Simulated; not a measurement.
Program: an electronic-structure code.

C₄H₁₂N₂OW, SMILES `C[N]=[W]([CH3])(=[N]C)[O]C` at its PBE0-D4/def2-TZVP geometry, where that method's forces vanish. Total charge 0; spin multiplicity 1. W: def2 effective core potential.

| atom | x (Å) | y (Å) | z (Å) |
| --- | --- | --- | --- |
| C1 | -1.8933 | 1.9755 | -0.0912 |
| N2 | -0.7791 | 1.1699 | 0.2566 |
| W3 | 0.4467 | -0.0749 | 0.1076 |
| C4 | 2.2570 | 1.0319 | -0.0984 |
| N5 | 0.3200 | -0.9358 | -1.4143 |
| C6 | -0.1110 | -1.4671 | -2.6537 |
| O7 | 0.5179 | -1.2110 | 1.6166 |
| C8 | -0.1758 | -1.4332 | 2.8107 |
| H9 | -1.6074 | 3.0332 | -0.1025 |
| H10 | -2.2906 | 1.7227 | -1.0808 |
| H11 | -2.7010 | 1.8619 | 0.6403 |
| H12 | 3.0977 | 0.3417 | -0.2196 |
| H13 | 2.4211 | 1.6452 | 0.7929 |
| H14 | 2.2315 | 1.6923 | -0.9671 |
| H15 | 0.6873 | -1.3786 | -3.3994 |
| H16 | -0.9894 | -0.9395 | -3.0434 |
| H17 | -0.3621 | -2.5303 | -2.5656 |
| H18 | -0.8320 | -2.3036 | 2.7092 |
| H19 | 0.5430 | -1.6356 | 3.6101 |
| H20 | -0.7805 | -0.5646 | 3.0921 |

(1) For each bond, give half the difference of the two atoms' forces along it (eV/Å; positive pushes the atoms apart) under PBE-D4, r2SCAN-D4, B3LYP-D4, ωB97M-V in def2-TZVPP. (Best estimate.)

Answers

(1) The calculation gave: 
```tsv
bond	length (Å)	PBE-D4	r2SCAN-D4	B3LYP-D4	ωB97M-V
C1–N2	1.418	-0.24	-0.04	0.06	0.56
C1–H9	1.096	0.12	-0.03	-0.07	-0.15
C1–H11	1.096	0.11	-0.03	-0.07	-0.15
N2–W3	1.753	0.46	0.25	0.16	-0.41
W3–O7	1.890	-0.13	-0.11	-0.04	-0.02
C4–H12	1.094	0.11	-0.02	-0.08	-0.07
C4–H14	1.092	0.11	-0.01	-0.08	-0.04
N5–C6	1.416	-0.27	-0.07	0.04	0.57
C6–H15	1.096	0.13	-0.02	-0.07	-0.15
C6–H16	1.096	0.12	-0.03	-0.07	-0.15
C6–H17	1.096	0.12	-0.03	-0.07	-0.14
O7–C8	1.399	0.17	0.24	0.24	0.39
C8–H18	1.095	0.08	-0.06	-0.09	-0.13
C8–H20	1.095	0.08	-0.05	-0.08	-0.11
```

B3LYP here is the variant with VWN-RPA as its local correlation; programs differ in this.

Wall-clock times of runs on this molecule (20 atoms): B3LYP-D4/def2-TZVPP single point, 11 s; B97M-V/def2-TZVPP single point, 12 s; wB97M-V/def2-TZVPP single point, 12 s; r2SCAN-D4/def2-TZVPP single point, 13 s; PBE0-D4/def2-TZVPP single point, 14 s; PBE0-D4/def2-TZVP relaxation, 2.4 min. They ran on one NVIDIA H100 GPU, with 5 threads of AMD EPYC 7R13. The hosts and some GPUs were shared with other jobs. The program was a development build.
